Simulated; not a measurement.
Values are calculated unless marked as measured or tabulated.
At IV, configuration [Xe] 4f14 5d10 6s1.5 6p2.5 (fractional occupations, a model configuration).

Level of theory: non-relativistic Kohn-Sham, PBE, spin-polarised, spherical densities, point nucleus; open shells are filled with parallel spins first (spin-orbit coupling, left out, can overturn this in heavy ions); relativity is left out, which matters for an element this heavy (a radial shooting solver on a logarithmic mesh with Libxc functionals).

Energy parts (eV):
part                       energy
total                  -578744.75
kinetic                 578618.34
electron-nucleus      -1373436.51
Hartree                 226499.97
exchange-correlation    -10426.55

Orbitals (lengths in bohr, moments of r in powers of bohr; r(max) is where P^2 peaks):
orbital	occ.	eigenvalue (eV)	r(max)
1s up	1	-85186.32	0.01182
1s down	1	-85186.25	0.01182
2s up	1	-14509.01	0.06409
2s down	1	-14508.98	0.06409
2p up	3	-13994.09	0.04965
2p down	3	-13994.04	0.04965
3s up	1	-3543.029	0.1742
3s down	1	-3542.987	0.1742
3p up	3	-3295.926	0.1635
3p down	3	-3295.874	0.1635
3d up	5	-2834.592	0.1280
3d down	5	-2834.544	0.1280
4s up	1	-842.5846	0.3844
4s down	1	-842.5030	0.3844
4p up	3	-732.3518	0.3822
4p down	3	-732.2643	0.3822
4d up	5	-528.1559	0.3718
4d down	5	-528.0634	0.3718
4f up	7	-249.2413	0.3234
4f down	7	-249.1425	0.3234
5s up	1	-178.4832	0.8205
5s down	1	-178.2394	0.8208
5p up	3	-139.5753	0.8563
5p down	3	-139.3029	0.8566
5d up	5	-74.5428	0.9590
5d down	5	-74.0386	0.9581
5f up	0	-16.0046	1.852
5f down	0	-13.9999	1.705
6s up	1	-42.8376	1.880
6s down	0.5	-40.3317	1.859
6p up	2.5	-33.1141	2.093
6p down	0	-30.5466	2.083
7s up	0	-16.6546	4.045

The highest occupied level is 6p up at -33.114 eV. The density falls to 0.001 e/bohr^3 at r = 3.89 bohr. Spin moment in Bohr magnetons: 3.

Time and hardware: the run behind this needed 0.36 s of wall time on one thread (processor not recorded).
